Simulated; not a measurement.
Dy11+, 55 electrons, occupied as [Kr] 4d(3/2: 4, 5/2: 5) 4f(5/2: 6, 7/2: 0) 5s2 5p(1/2: 2, 3/2: 0) (not the ground configuration).

Method: Dirac Kohn-Sham, PBE, spin-unpolarised, spherical densities, finite nucleus; Fermi nuclear charge, rms radius 5.2218 fm; computed with a radial shooting solver on a logarithmic mesh with Libxc functionals.

Energy parts (hartree):
total: -12125.6425
kinetic: 13305.3166
electron-nucleus: -29453.8214
Hartree: 4278.7664
exchange-correlation: -255.9041

Orbitals (lengths in bohr, moments of r in powers of bohr; r(90%) holds 90 % of the orbital's charge):
| orbital | occ. | eigenvalue (hartree) | r(90%) | <r^2> | <r^4> | small-component weight |
|---|---|---|---|---|---|---|
| 1s1/2 | 2 | -1977.737 | 0.0382 | 0.0006095 | 9.920e-07 | 6.07e-02 |
| 2s1/2 | 2 | -336.1446 | 0.139 | 0.009462 | 0.0001553 | 1.35e-02 |
| 2p1/2 | 2 | -320.1243 | 0.123 | 0.006847 | 0.00009557 | 1.35e-02 |
| 2p3/2 | 4 | -290.7196 | 0.132 | 0.008073 | 0.0001279 | 1.25e-02 |
| 3s1/2 | 2 | -81.29686 | 0.344 | 0.06271 | 0.005947 | 4.31e-03 |
| 3p1/2 | 2 | -74.30636 | 0.336 | 0.05821 | 0.005369 | 4.26e-03 |
| 3p3/2 | 4 | -68.19436 | 0.355 | 0.06514 | 0.006669 | 3.96e-03 |
| 3d3/2 | 4 | -56.17696 | 0.327 | 0.05163 | 0.004750 | 3.84e-03 |
| 3d5/2 | 6 | -54.84214 | 0.332 | 0.05356 | 0.005078 | 3.76e-03 |
| 4s1/2 | 2 | -22.45976 | 0.750 | 0.3091 | 0.1377 | 1.42e-03 |
| 4p1/2 | 2 | -19.67930 | 0.772 | 0.3216 | 0.1527 | 1.34e-03 |
| 4p3/2 | 4 | -18.26129 | 0.811 | 0.3561 | 0.1868 | 1.24e-03 |
| 4d3/2 | 4 | -13.65586 | 0.867 | 0.3905 | 0.2394 | 1.08e-03 |
| 4d5/2 | 5 | -13.38941 | 0.880 | 0.4027 | 0.2542 | 1.06e-03 |
| 4f5/2 | 6 | -7.76682 | 1.03 | 0.4985 | 0.4665 | 7.72e-04 |
| 4f7/2 | 0 | -7.71939 | 1.03 | 0.5054 | 0.4788 | 7.63e-04 |
| 5s1/2 | 2 | -8.30251 | 1.56 | 1.371 | 2.596 | 4.28e-04 |
| 5p1/2 | 2 | -7.33995 | 1.65 | 1.532 | 3.271 | 3.88e-04 |
| 5p3/2 | 0 | -7.01502 | 1.72 | 1.665 | 3.846 | 3.65e-04 |

The highest occupied level is 5p1/2 at -199.73 eV. The configuration is held as typed, so some empty levels lie below it. Summed over all electrons, <r^2> = 16.16 bohr^2, which gives a Langevin (diamagnetic) susceptibility term of -12.8 x 10^-6 cm^3/mol. The density falls to 0.001 e/bohr^3 at r = 2.34 bohr.

The calculation behind this took 0.18 s of wall time on one thread (processor not recorded).
